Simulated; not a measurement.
A set of 12 reactions (carbene extrusion), with CCSD(T)/CBS values in kJ/mol:

```
                                                                     reaction     ΔE
                                       `CN=C=S` → `[CH2]` (triplet) + `N=C=S`  417.1
                    `[CH3][Ga]([F])[SH]` → `[CH2]` (triplet) + `[F][GaH][SH]`  480.4
      `[CH3][Ge]([OH])([OH])[Cl]` → `[CH2]` (triplet) + `[OH][GeH]([OH])[Cl]`  488.2
                                 `C/C=C(\C)I` → `C=C(C)I` + `[CH2]` (triplet)  441.7
                         `N[SiH](Cl)CCl` → `[CH2]` (triplet) + `N[SiH](Cl)Cl`  308.9
                                     `O=CCOCO` → `[CH2]` (triplet) + `O=COCO`  341.4
                                 `FCC=C(F)F` → `FC=C(F)F` + `[CH2]` (triplet)  472.4
                               `FCSC[SiH3]` → `FCS[SiH3]` + `[CH2]` (triplet)  376.1
                             `CO[SiH](O)S` → `[CH2]` (triplet) + `O[SiH](O)S`  380.1
                          `C[Si](N)(O)Br` → `[CH2]` (triplet) + `N[SiH](O)Br`  490.5
`C[O][Ge]([CH3])([OH])[OH]` → `[CH2]` (triplet) + `[CH3][Ge]([OH])([OH])[OH]`  377.1
                         `C/C=[N]\[GeH3]` → `C=[N][GeH3]` + `[CH2]` (triplet)  452.7
```

Program: an electronic-structure code. Geometries: PBE0-D4/def2-TZVP. ΔE: electronic, gas phase. CCSD(T)/CBS adds triple-zeta CCSD(T) − MP2 to the extrapolated MP2 energy (def2 sets, frozen cores). Small cases extrapolate CCSD(T) itself. Double bonds are as drawn, so ΔE can hold a change between cis and trans. Functionals use def2-TZVPP. B3LYP here is the variant with VWN-RPA as its local correlation; programs differ in this. Triplets are unrestricted, without spin–orbit coupling. Elements past krypton have def2 core potentials. For Br, Ga, Ge, I outer-core shells are correlated without core-valence functions, which leaves a few kJ/mol of doubt a bond. Scalar relativity is left out up to krypton. Each species was taken in one conformer, which may not be the lowest.

Q: Give the mean, mean absolute and largest difference (level minus CCSD(T)/CBS, kJ/mol) for: PBE-D4, B3LYP-D4, ωB97X-V, B2PLYP, PBE, r2SCAN, B3LYP, HF/def2-TZVPP, MP2/def2-TZVPP, SCS-MP2/def2-TZVPP, CCSD(T)/def2-TZVPP, MP2/def2-QZVPP, SCS-MP2/def2-QZVPP, CCSD/CBS(def2). (Best estimate.)

A: the program gave:
```json
{"level": "PBE-D4", "mean": "6.3", "mean absolute": "6.3", "largest": "11.6"}
{"level": "B3LYP-D4", "mean": "-6.1", "mean absolute": "6.1", "largest": "-12.4"}
{"level": "ωB97X-V", "mean": "10.7", "mean absolute": "10.7", "largest": "16.5"}
{"level": "B2PLYP", "mean": "-9.7", "mean absolute": "9.7", "largest": "-12.7"}
{"level": "PBE", "mean": "-0.3", "mean absolute": "3.0", "largest": "-5.4"}
{"level": "r2SCAN", "mean": "-24.9", "mean absolute": "24.9", "largest": "-32.9"}
{"level": "B3LYP", "mean": "-16.6", "mean absolute": "16.6", "largest": "-22.0"}
{"level": "HF/def2-TZVPP", "mean": "-147.0", "mean absolute": "147.0", "largest": "-156.6"}
{"level": "MP2/def2-TZVPP", "mean": "1.0", "mean absolute": "2.5", "largest": "-4.9"}
{"level": "SCS-MP2/def2-TZVPP", "mean": "2.1", "mean absolute": "2.4", "largest": "8.0"}
{"level": "CCSD(T)/def2-TZVPP", "mean": "-11.2", "mean absolute": "11.2", "largest": "-13.9"}
{"level": "MP2/def2-QZVPP", "mean": "7.5", "mean absolute": "7.5", "largest": "11.5"}
{"level": "SCS-MP2/def2-QZVPP", "mean": "9.8", "mean absolute": "9.8", "largest": "15.9"}
{"level": "CCSD/CBS(def2)", "mean": "-11.1", "mean absolute": "11.1", "largest": "-12.8"}
```

The largest T1 diagnostic in the set is 0.019, for `N=C=S` (customary mark 0.02).

CCSD(T)/CBS is a level of theory with its own doubt, and the functionals carry their triple-zeta basis error, so these figures describe this set and don't rank the functionals.

Wall-clock times of runs on species here (3 to 14 atoms): PBE-D4/def2-TZVPP single point (25 runs), 0.5 to 5 s each on 2 to 4 threads, plus one NVIDIA H100 GPU for one of the runs; B3LYP-D4/def2-TZVPP single point (25 runs), 0.66 to 11 s each on 2 to 4 threads, plus one NVIDIA H100 GPU for one of the runs; wB97X-V/def2-TZVPP single point (25 runs), 0.96 to 16 s each on 2 to 4 threads, plus one NVIDIA H100 GPU for one of the runs; MP2/def2-QZVPP single point (20 runs), 3.9 to 44 s each on 2 to 4 threads, plus one NVIDIA H100 GPU for 2 of the runs; PBE0-D4/def2-TZVP relaxation (25 runs), 2.4 s to 2.1 min each on 2 to 4 threads, plus one NVIDIA H100 GPU for 2 of the runs; PBE0-D4/def2-TZVP vibrational analysis (18 runs), 1.9 s to 4.2 min each on 2 to 4 threads. They ran on various AMD EPYC, Arm Neoverse and Intel Xeon processors (where recorded). Some hosts and some GPUs were shared, so the times are rough. The program was a development build.
